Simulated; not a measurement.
Values are calculated unless marked as measured or tabulated.
Q: Coulomb parameter of the 4f shell of the promethium ion Pm3+ in the model configuration [Xe] 4f3 6s1, as a second difference U = [E(n + 0.25) + E(n - 0.25) - 2 E(n)] / (0.25)^2 with all orbitals relaxed. "Bare": the charge of the atom changes with n. "Screened": the 6s shell takes up the change at fixed total charge, which measures U(4f,4f) + U(6s,6s) - 2 U(4f,6s). Code: a radial shooting solver on a logarithmic mesh with Libxc functionals. Model: scalar-relativistic Kohn-Sham, BLYP, spin-unpolarised, spherical densities, finite nucleus; Fermi nuclear charge, rms radius 4.962 fm. Estimate both.

A: U(bare) = 19.472 eV, U(screened by 6s) = 8.514 eV, against the Slater integral F0(4f,4f) = 28.641 eV with frozen orbitals.

Cost: 5 timed runs behind this took 0.09 s of wall time each, on one thread (processor not recorded).
